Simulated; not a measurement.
Geometry optimisation, RKS PBE0/def2-SVP.

Input file:

```yaml
crystal:
  periodic: [false, false, false]
  atoms:
    - { symbol: C, position_ang: [0.15264, 1.12151, -0.48119] }
    - { symbol: Si, position_ang: [-0.43124, -0.34883, 0.57766] }
    - { symbol: B, position_ang: [0.24836, -2.0428, 0.27513] }
    - { symbol: F, position_ang: [1.37594, -2.69995, 0.43006] }
    - { symbol: H, position_ang: [-0.60811, 1.89543, -0.53766] }
    - { symbol: H, position_ang: [0.38383, 0.80827, -1.49606] }
    - { symbol: H, position_ang: [1.0492, 1.57169, -0.06146] }
    - { symbol: H, position_ang: [-0.64318, 0.19429, 1.92732] }
basis:
  gaussian: { orbitals: def2-SVP }
hamiltonian:
  xc: pbe0
relax:
  f_tol: 0.015
  max_steps: 40
```

Launched with:

```bash
$ dft run input.yaml --threads 1 --pin off --max-ram 2048MiB --backend cpu --events-out ev --progress --plain --runs-dir out
```

**Question.** Where does it end, and by what steps?

**Answer.** The run converged. After 15 steps the energy has fallen by 1.205 eV; Si2 moved furthest, 1.05 Å.

```csv
step,energy less start (eV),largest force component (eV/Å),accepted
0,0.0000,1.749,yes
1,-0.5544,2.282,yes
2,-0.8121,1.924,yes
3,-0.9307,1.501,yes
4,-1.0759,0.815,yes
5,-1.1421,0.456,yes
6,-1.1666,0.451,yes
7,-1.1868,0.118,yes
8,-1.1077,0.884,no
9,-1.1945,0.085,yes
10,-1.2006,0.172,yes
11,-1.2031,0.101,yes
12,-1.1769,0.332,no
13,-1.2048,0.027,yes
14,-1.2048,0.038,yes
15,-1.2051,0.010,yes
```

```xyz
8
Properties=species:S:1:pos:R:3
C 0.228 1.170 -0.488
Si 0.501 -0.049 0.955
B 0.299 -1.856 0.366
F 0.598 -3.088 0.212
H -0.813 1.193 -0.840
H 0.888 0.926 -1.333
H 0.499 2.179 -0.140
H -0.672 0.025 1.902
```

The run took 41 s on 1 thread of Arm Neoverse V2 (shared host), peak memory 0.14 GiB.
